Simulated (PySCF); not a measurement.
Gas-phase reaction: InH3 + C4H6 (cyclic) ⇌ InCH3 + 3 CH2

Energies from PySCF (xtb for GFN2), thermal terms from the rigid-rotor harmonic-oscillator model, ideal gas at 1 bar. † marks an energy on the PBE0/def2-TZVP geometry and frequencies; other levels use their own. MP2 and CCSD(T) freeze the core. Open shells (unrestricted): CH2 (multiplicity 3); the rest are closed-shell singlets. GFN2 has no spin-polarisation term. B3LYP is the form with VWN-RPA correlation. In: scalar-relativistic def2 core potential, no spin-orbit coupling. InH3, InCH3: computed as isolated molecules; such fragments, hydroxides, amides, oligomers or adducts are transient or little studied in the gas. MP2 isn't extrapolated to the basis-set limit; its ΔH°(298 K) is 956.5 kJ in def2-SVP and 963.0 kJ in def2-TZVPP. CCSD(T) isn't extrapolated to the basis-set limit; its ΔH°(298 K) is 929.6 kJ in def2-SVP and 941.5 kJ in def2-TZVPP. The harmonic model lacks anharmonicity and excited electronic states, which grow with temperature; levels with a mode under 35 cm⁻¹ are left out.

```csv
level,"ΔE electronic, kJ","ΔH°(298 K), kJ","ΔS°(298 K), J/K","ΔG°(2500 K), kJ"
B3LYP/def2-TZVP†,953,924,354,39
CCSD(T)/def2-SVP†,959,930,354,45
GFN2-xTB,1481,1454,357,567
M06-2X/def2-TZVP†,965,935,354,51
MP2/def2-SVP†,986,956,354,72
PBE/def2-TZVP†,1007,978,354,94
PBE0/def2-TZVP,983,953,354,69
r2SCAN/def2-TZVP†,931,901,354,17
LDA/def2-TZVP†,1217,1188,354,304
ωB97M-V/def2-TZVP†,1021,992,354,108
ωB97X-V/def2-TZVP†,1047,1018,354,133
```
ΔH° is lowest at r2SCAN/def2-TZVP† and highest at GFN2-xTB. No reference value is set beside these.
